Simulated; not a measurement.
Values are calculated unless marked as measured or tabulated.
Problem. Coulomb parameter of the 5d shell of the gold ion Au2+ in the model configuration [Xe] 4f14 5d7.5 6p1.5, as a second difference U = [E(n + 1) + E(n - 1) - 2 E(n)] / (1)^2 with all orbitals relaxed. "Bare": the charge of the atom changes with n. "Screened": the 6p shell takes up the change at fixed total charge, which measures U(5d,5d) + U(6p,6p) - 2 U(5d,6p). Level of theory: scalar-relativistic Kohn-Sham, PBE, spin-unpolarised, spherical densities, finite nucleus; Fermi nuclear charge, rms radius 5.4371 fm (a radial shooting solver on a logarithmic mesh with Libxc functionals). Estimate both.

Solution. U(bare) = 12.926 eV, U(screened by 6p) = 2.542 eV, against the Slater integral F0(5d,5d) = 17.186 eV with frozen orbitals.

Timing: 5 timed runs behind this needed 0.17 s of wall time each, on one thread (processor not recorded).
